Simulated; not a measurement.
Reactions of Cl₂FHSSi, SMILES `F[Si](S)(Cl)Cl`.

Computed with an electronic-structure code on PBE0-D4/def2-TZVP structures; ΔE is electronic, products minus reactants. CCSD(T)/CBS is the MP2 limit (def2-TZVPP, def2-QZVPP) plus CCSD(T) − MP2 in def2-TZVPP, frozen cores. Small cases extrapolate CCSD(T) itself. Functionals use def2-TZVPP. Open shells (•) are unrestricted, without spin–orbit coupling. Bonds to Ge are less sure, by a few kJ/mol each and by 10 to 20 or more in all where they break to atoms, as the def2 sets lack core-valence functions. Scalar relativity is left out up to krypton. One conformer a species, not always the lowest.

| reaction | CCSD(T)/CBS(def2) (eV) |
| --- | --- |
| `F[Si](S)(Cl)Cl` + CH₄ → `C[Si](S)(Cl)Cl` + H–F | 1.34 |
| `F[Si](S)(Cl)Cl` + `CO[SiH2]C#N` → `CO[Si](F)(S)Cl` + `N#C[SiH2]Cl` | ? |
| `F[Si](S)(Cl)Cl` + `[OH][GeH3]` → `F[Si](Cl)(Cl)[O][GeH3]` + H₂S | -0.84 |
| `F[Si](S)(Cl)Cl` + `O[SiH](O)S[SiH2]Cl` → `F[Si](Cl)(Cl)S[SiH2]Cl` + `O[SiH](O)S` | 0.05 |
| `F[Si](S)(Cl)Cl` + H₂O → `O[Si](F)(Cl)Cl` + H₂S | -0.53 |
| `F[Si](S)(Cl)Cl` + H₂S → `S[Si](S)(Cl)Cl` + H–F | ? |
| `F[Si](S)(Cl)Cl` + `O[SiH2][SiH2][SiH2]F` → `F[Si](F)(S)Cl` + `O[SiH2][SiH2][SiH2]Cl` | -0.19 |
| `F[Si](S)(Cl)Cl` + H• → `F[Si]([S])(Cl)Cl`• + H₂ | -0.61 |
| `F[Si](S)(Cl)Cl` + `N[SiH2]F` → `F[SiH2]N[Si](F)(Cl)Cl` + H₂S | -0.17 |
| `F[Si](S)(Cl)Cl` + `[OH]`• → `F[Si]([S])(Cl)Cl`• + H₂O | ? |

Task: Fill in the missing values. (An estimate is asked.)

Result: The calculation gave: `F[Si](S)(Cl)Cl` + `CO[SiH2]C#N` → `CO[Si](F)(S)Cl` + `N#C[SiH2]Cl`: -0.13 eV; `F[Si](S)(Cl)Cl` + H₂S → `S[Si](S)(Cl)Cl` + H–F: +0.81 eV; `F[Si](S)(Cl)Cl` + `[OH]`• → `F[Si]([S])(Cl)Cl`• + H₂O: -1.33 eV.

Largest T1 diagnostic: 0.013, for `O[SiH2][SiH2][SiH2]F`.

Extrapolated directly: `F[Si](S)(Cl)Cl` + H₂S → `S[Si](S)(Cl)Cl` + H–F.

Wall-clock times of runs on species here (2 to 12 atoms): PBE0-D4/def2-TZVPP single point (24 runs), 0.05 to 22 s each on 2 to 4 threads, plus one NVIDIA H100 GPU for 3 of the runs; PBE0-D4/def2-TZVP vibrational analysis (18 runs), 0.15 s to 3.2 min each on 2 to 4 threads, plus one NVIDIA H100 GPU for 3 of the runs. They ran on various AMD EPYC, Arm Neoverse and Intel Xeon processors (where recorded). Some hosts and some GPUs were shared, and the program was a development build.
